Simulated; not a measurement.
Results of a calculation; reference values are marked as such.
Valence configurations of Po2+. Level of theory: Dirac Kohn-Sham, BLYP, spin-unpolarised, spherical densities, finite nucleus; open shells fill j = l - 1/2 first; Fermi nuclear charge, rms radius 5.5628 fm (a radial shooting solver on a logarithmic mesh with Libxc functionals). Energies are relative to [Hg] 6p2; eigenvalues in eV.

\begin{tabular}{lrrrrrr}
valence & E (eV) & e(4f5/2) & e(4f7/2) & e(5d3/2) & e(5d5/2) & e(6p1/2) \\ \hline
[Hg] 6p2 & 0.000 & -192.89 & -186.91 & -52.130 & -48.670 & -22.846 \\
[Xe] 4f14 5d10 6s1 6p3 & 13.503 & -194.92 & -188.95 & -53.993 & -50.510 & -23.856 \\
[Xe] 4f13 5d10 6s2 6p3 & 177.00 & -214.54 & -208.40 & -59.642 & -55.843 & -25.033 \\
[Xe] 4f14 5d10 6p4 & 27.358 & -196.90 & -190.92 & -55.789 & -52.283 & -24.820 \\
[Xe] 4f12 5d10 6s2 6p4 & 374.06 & -236.79 & -230.48 & -67.324 & -63.185 & -27.185 \\
[Xe] 4f13.5 5d10 6s2 6p2.5 & 86.034 & -203.64 & -197.58 & -55.864 & -52.235 & -23.945 \\
[Xe] 4f13 5d10 6s1 6p4 & 191.67 & -216.52 & -210.38 & -61.441 & -57.620 & -25.996 \\
[Xe] 4f14 5d9 6s2 6p3 & 30.702 & -199.83 & -193.85 & -57.355 & -53.754 & -24.791 \\
\end{tabular}

NIST lists [Hg] 6p2 as the ground configuration; this level of theory agrees among the configurations tried. The energies are those of spherical spin-averaged densities, not of single terms.

Cost: 8 timed runs behind this needed 0.17 to 0.18 s of wall time each (median 0.18 s), on one thread (processor not recorded).
